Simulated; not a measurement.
CH5FO2Si, SMILES `O[SiH2]OCF`. Charge 0, multiplicity 1.

| atom | x (Å) | y (Å) | z (Å) |
| --- | --- | --- | --- |
| O1 | -1.511 | -0.974 | -0.764 |
| Si2 | 0.070 | -0.621 | -1.018 |
| O3 | 0.549 | 0.705 | -0.154 |
| C4 | 0.445 | 0.852 | 1.208 |
| F5 | 1.298 | -0.015 | 1.852 |
| H6 | -2.171 | -0.388 | -1.138 |
| H7 | 0.335 | -0.225 | -2.419 |
| H8 | 0.805 | -1.832 | -0.605 |
| H9 | -0.566 | 0.630 | 1.568 |
| H10 | 0.747 | 1.868 | 1.471 |

(1) Give the diagnostics of a CCSD(T)/def2-TZVPP run (frozen core). (Estimate.)

Answers

(1) Computed: T1 = 0.0118, largest single amplitude 0.015, largest double 0.013, (T) share of the correlation energy 3.3 %, 9 CCSD cycles. The RHF solution is stable towards an unrestricted one. T1 lies under the customary mark of 0.02 for closed shells.
